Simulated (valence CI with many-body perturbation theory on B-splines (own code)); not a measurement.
## E1 line list for Th⁵⁸⁺

Method: configuration interaction combined with many-body perturbation theory (CI+MBPT): four valence electrons over a frozen Dirac-Fock core [Ar] 3d10, a basis of 11 s, 11 p, 10 d, 8 f, 5 g, 2 h functions for each j, with the one-electron correlation potential Σ1, the two-electron term Σ2, the three-electron term Σ3, Breit, model QED; selected CI, second order for the rest, scaled by the run's own slope (own B-spline code, finite nucleus).

The last digits are not significant, and no measured levels were compared; by estimate large intervals hold to a few tenths of a per cent, small ones and those within an open d or f shell to about a per cent. Among the levels kept, up to 430 cm⁻¹ of a level comes from second order outside the variational space, and about a tenth of that is noise between levels of different J, which matters for small intervals.

Lines 201 to 250 of 575 in falling wavelength, among levels below 92.846 Ry, chosen from the strongest by gf and those to the six lowest levels. Wavelengths and rates use the calculated energies. Electric multipoles are in the length gauge, E1 and E2 with the static RPA response of the core. Weak lines are less certain than strong ones. Lines between different terms over intervals too small for the method are left out, as are lines whose strength nearly cancels. Where a level lies close to another of its J and parity, the split of strength between their lines is uncertain. The highest levels of a list are the least certain.

Levels are named by their leading jj configuration (3d3/2^4 stands for four electrons in 3d with j = 3/2), which in mixed levels can hold well under half, so a name can repeat and another be missing. Letters in brackets count levels of one name in rising energy.

```tsv
λ vac (nm)	Upper	Lower	A (s⁻¹)	log gf	Branch %
4.439	(4s 4p1/2 4p3/2 4d5/2) J=2 [c]	(4s 4p1/2 4p3/2^2) J=2 [b]	1.46e+11	-0.67	4.9
4.439	(4s 4p1/2 4d5/2^2) J=4 [b]	(4s 4p1/2 4p3/2 4d5/2) J=4 [c]	2.81e+11	-0.13	14.2
4.437	(4s 4p1/2 4p3/2 4d5/2) J=1 [c]	(4s 4p1/2 4p3/2^2) J=1 [a]	7.11e+11	-0.20	34.7
4.434	(4s 4p1/2 4d3/2 4d5/2) J=2 [a]	(4s 4p1/2 4p3/2 4d3/2) J=1 [a]	2.57e+11	-0.42	27.3
4.433	(4s 4p1/2 4p3/2 4d5/2) J=4 [b]	(4s 4p1/2 4p3/2^2) J=3	4.33e+11	0.06	53.1
4.431	(4s^2 4p1/2 4f5/2) J=2	(4s^2 4p1/2 4d3/2) J=1	3.19e+11	-0.33	64.7
4.428	(4s^2 4d3/2 4d5/2) J=1	(4s^2 4p3/2 4d3/2) J=0	3.50e+11	-0.51	5.9
4.428	(4s^2 4d3/2 4d5/2) J=1	(4s^2 4p3/2 4d3/2) J=1	3.92e+11	-0.46	6.6
4.422	(4s^2 4p1/2 4d5/2) J=2	(4s^2 4p1/2 4p3/2) J=1	7.08e+11	0.02	87.8
4.422	(4s 4p1/2 4p3/2 4d5/2) J=2 [b]	(4s 4p1/2 4p3/2^2) J=3	1.70e+11	-0.60	14.2
4.422	(4s 4p1/2 4p3/2 4f5/2) J=2 [c]	(4s 4p1/2 4p3/2 4d3/2) J=1 [d]	1.21e+11	-0.75	3.6
4.418	(4s 4p1/2 4d3/2 4d5/2) J=3 [d]	(4s 4p1/2 4p3/2 4d3/2) J=2 [c]	1.11e+11	-0.64	2.5
4.418	(4s 4p1/2 4d5/2^2) J=3 [a]	(4s 4p1/2 4p3/2 4d5/2) J=2 [b]	1.26e+11	-0.59	6.9
4.418	(4s^2 4p3/2 4d5/2) J=1	(4s^2 4p3/2^2) J=0	8.16e+11	-0.14	82.6
4.413	(4s 4p1/2 4p3/2 4d5/2) J=3 [d]	(4s 4p1/2 4p3/2^2) J=2 [b]	1.09e+12	0.35	33.0
4.410	(4s 4p1/2 4p3/2 4d5/2) J=2 [c]	(4s 4p1/2 4p3/2^2) J=1 [a]	4.48e+11	-0.19	15.1
4.409	(4s 4p1/2 4d3/2 4d5/2) J=2 [d]	(4s 4p1/2 4p3/2 4d3/2) J=1 [c]	1.50e+11	-0.66	3.4
4.408	(4p1/2^2 4p3/2 4d5/2) J=3	(4p1/2^2 4p3/2^2) J=2	1.09e+12	0.35	44.1
4.407	(4s 4p1/2 4d5/2^2) J=3 [a]	(4s 4p1/2 4p3/2 4d5/2) J=4 [b]	8.87e+10	-0.74	4.8
4.402	(4s 4p1/2 4p3/2 4d5/2) J=2 [d]	(4s 4p1/2 4p3/2^2) J=1 [b]	9.15e+11	0.12	22.2
4.398	(4s 4p1/2 4p3/2 4d5/2) J=1 [b]	(4s 4p1/2 4p3/2^2) J=0	4.67e+11	-0.39	26.9
4.397	(4s 4p1/2 4p3/2 4f5/2) J=1 [c]	(4s 4p1/2 4p3/2 4d3/2) J=0 [b]	3.46e+11	-0.52	11.7
4.394	(4s 4p1/2 4d3/2 4d5/2) J=1 [a]	(4s 4p1/2 4p3/2 4d3/2) J=1 [a]	3.97e+11	-0.46	41.7
4.391	(4s 4p1/2 4d3/2 4d5/2) J=1 [a]	(4s 4p1/2 4p3/2 4d3/2) J=0 [a]	3.47e+11	-0.52	36.3
4.390	(4s 4p1/2 4d5/2^2) J=2 [a]	(4s 4p1/2 4p3/2 4d5/2) J=3 [a]	1.06e+11	-0.82	5.9
4.385	(4s 4p1/2 4p3/2 4d5/2) J=3 [a]	(4s 4p1/2 4p3/2^2) J=2 [a]	6.25e+11	0.10	60.8
4.384	(4s 4p1/2 4p3/2 4f5/2) J=2 [d]	(4s 4p1/2 4p3/2 4d3/2) J=1 [d]	3.05e+11	-0.36	10.4
4.375	(4s 4p3/2^2 4d5/2) J=2 [a]	(4s 4p3/2^3) J=2	8.41e+11	0.08	34.9
4.372	(4s 4p1/2 4p3/2 4d5/2) J=2 [d]	(4s 4p1/2 4p3/2^2) J=2 [b]	1.74e+11	-0.60	4.2
4.365	(4s 4p1/2 4p3/2 4f7/2) J=4 [a]	(4s 4p1/2 4p3/2 4d3/2) J=3 [b]	2.52e+11	-0.19	19.8
4.362	(4s 4p1/2 4d3/2 4d5/2) J=2 [d]	(4s 4p1/2 4p3/2 4d3/2) J=1 [b]	2.11e+11	-0.52	4.8
4.358	(4s 4p1/2 4d5/2^2) J=3 [b]	(4s 4p1/2 4p3/2 4d5/2) J=3 [c]	1.85e+11	-0.43	7.6
4.357	(4s 4p1/2 4d5/2^2) J=3 [a]	(4s 4p1/2 4p3/2 4d5/2) J=3 [b]	2.85e+11	-0.25	15.6
4.348	(4s 4p1/2 4p3/2 4f5/2) J=3 [b]	(4s 4p1/2 4p3/2 4d3/2) J=2 [c]	4.11e+11	-0.09	16.8
4.344	(4s 4p1/2 4p3/2 4d5/2) J=2 [d]	(4s 4p1/2 4p3/2^2) J=1 [a]	3.36e+11	-0.32	8.2
4.340	(4s 4p1/2 4d5/2^2) J=0	(4s 4p1/2 4p3/2 4d5/2) J=1 [a]	5.80e+11	-0.79	39.8
4.340	(4s 4p1/2 4p3/2 4f7/2) J=3 [c]	(4s 4p1/2 4p3/2 4d3/2) J=2 [d]	4.69e+11	-0.03	13.4
4.338	(4s^2 4p3/2 4f5/2) J=3	(4s^2 4p3/2 4d3/2) J=2	7.86e+11	0.19	34.3
4.335	(4s 4p1/2 4d5/2^2) J=2 [b]	(4s 4p1/2 4p3/2 4d5/2) J=2 [b]	3.29e+11	-0.33	19.6
4.331	(4s 4p1/2 4p3/2 4f5/2) J=1 [b]	(4s 4p1/2 4p3/2 4d3/2) J=2 [c]	2.20e+11	-0.73	12.7
4.324	(4s^2 4p3/2 4f5/2) J=2	(4s^2 4p3/2 4d3/2) J=1	5.71e+11	-0.10	37.1
4.319	(4s 4p1/2 4p3/2 4f5/2) J=3 [b]	(4s 4p1/2 4p3/2 4d3/2) J=3 [b]	9.70e+10	-0.72	4.0
4.304	(4s 4p1/2 4p3/2 4d5/2) J=4 [c]	(4s 4p1/2 4p3/2^2) J=3	7.08e+11	0.25	29.8
4.299	(4s^2 4p3/2 4f5/2) J=1	(4s^2 4p3/2 4d3/2) J=0	2.46e+11	-0.69	44.1
4.299	(4s^2 4p3/2 4d5/2) J=3	(4s^2 4p3/2^2) J=2	1.53e+12	0.47	98.8
4.297	(4s 4p1/2 4p3/2 4d5/2) J=3 [b]	(4s 4p1/2 4p3/2^2) J=2 [a]	3.83e+11	-0.13	27.6
4.296	(4s 4p1/2 4p3/2 4f5/2) J=2 [b]	(4s 4p1/2 4p3/2 4d3/2) J=2 [c]	3.23e+11	-0.35	9.8
4.288	(4s 4p1/2^2 4d5/2) J=2	(4s 4p1/2^2 4p3/2) J=2	1.06e+11	-0.84	15.5
4.282	(4s^2 4d5/2^2) J=2	(4s^2 4p3/2 4d5/2) J=2	7.96e+11	0.04	48.8
4.280	(4s 4p1/2 4p3/2 4f5/2) J=2 [b]	(4s 4p1/2 4p3/2 4d3/2) J=1 [b]	1.39e+11	-0.72	4.2
```

A run of the calculation behind this took 2.7 min of wall time on one thread of Arm Neoverse V2. The host was shared, so the time is rough.
